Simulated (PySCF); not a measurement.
The aim was a calculation of C2H5FO2Sn (SMILES C=[CH][Sn]([OH])([OH])[F]), singlet, at a GFN2-xTB geometry (such geometries of metal compounds can be far from the true shape) (all electrons, no relativity) with CASSCF(6,4)/STO-3G run with PySCF.

PySCF was given this input:
```python
from pyscf import gto, scf, mcscf
import numpy

mol = gto.Mole()
mol.atom = '''
    C    -2.794463   -0.661931   -0.276677
    C    -1.953061    0.324185   -0.067625
    Sn    0.176914    0.075693   -0.010154
    O     1.063473   -1.222874   -1.177191
    O     1.043331    1.800318   -0.246871
    F     0.877648   -0.600058    1.721853
    H    -2.479682   -1.681286   -0.433424
    H    -3.860443   -0.480887   -0.301812
    H    -2.243888    1.349825    0.091511
    H     1.471283   -1.950561   -0.705701
    H     1.998906    1.785716   -0.181235
'''
mol.basis = 'sto-3g'
mol.charge = 0
mol.spin = 0
mol.verbose = 4
mol.build()

mf = scf.RHF(mol)
mf.kernel()
mc = mcscf.CASSCF(mf, 4, 6)
mc.fix_spin_(ss=0.0)
mc.max_cycle_macro = 1
mc.kernel()
occ = numpy.linalg.eigvalsh(mc.fcisolver.make_rdm1(mc.ci, mc.ncas, mc.nelecas))[::-1]
ss = mc.fcisolver.spin_square(mc.ci, mc.ncas, mc.nelecas)[0]
print('natural occupations', occ.round(4), ' <S^2>', round(ss, 4))
```

It wrote (shortened):

```
******** <class 'pyscf.mcscf.mc1step.CASSCF'> ********
CAS (3e+3e, 4o), ncore = 43, nvir = 10
max_cycle_macro = 1
max_cycle_micro = 4
conv_tol = 1e-07
conv_tol_grad = None
orbital rotation max_stepsize = 0.02
orbital rotation threshold for CI restart = 0.01
augmented hessian ah_max_cycle = 30
augmented hessian ah_conv_tol = 1e-12
augmented hessian ah_linear dependence = 1e-14
augmented hessian ah_level shift = 1e-08
augmented hessian ah_start_tol = 2.5
augmented hessian ah_start_cycle = 3
augmented hessian ah_grad_trust_region = 3
kf_trust_region = 3
kf_interval = 4
ci_response_space = 4
ci_grad_trust_region = 3
with_dep4 0
natorb = False
canonicalization = True
sorting_mo_energy = False
ao2mo_level = 2
internal_rotation = False
******** <class 'pyscf.fci.addons.SpinPenaltyFCISolver'> ********
max. cycles = 50
conv_tol = 1e-08
davidson only = True
linear dependence = 1e-12
level shift = 0.001
max iter space = 12
nroots = 1
pspace_size = 400
spin = None
CASCI E = -6286.71016589718  S^2 = 0.0000000
Set conv_tol_grad to 0.000316228
macro iter   1 ( 21 JK    4 micro), CASSCF E = -6286.72388320101  dE = -1.37173038e-02  S^2 = 0.0000000
               |grad[o]|=0.0082  |grad[c]|=0.0175  |ddm|=0.029  |maxRot[o]|=0.311
1-step CASSCF not converged,   1 macro ( 21 JK   4 micro) steps
CASSCF canonicalization
Density matrix diagonal elements [1.96622024 1.9994779  1.99084407 0.04345778]
CASSCF energy = -6286.72388320101
CASCI E = -6286.72388320101  E(CI) = -6.04741467930307  S^2 = 0.0000000
natural occupations [2.     2.     1.9567 0.0434]  <S^2> 0.0
```

Question: Diagnose this run.

Answer: max_cycle_macro is too small. The run doesn't converge: `1-step CASSCF not converged,   1 macro ( 21 JK   4 micro) steps`. Mend: leave the default.
```diff
 mc.fix_spin_(ss=0.0)
-mc.max_cycle_macro = 1
 mc.kernel()
```
The mended run converges to -6286.74957 Eh.
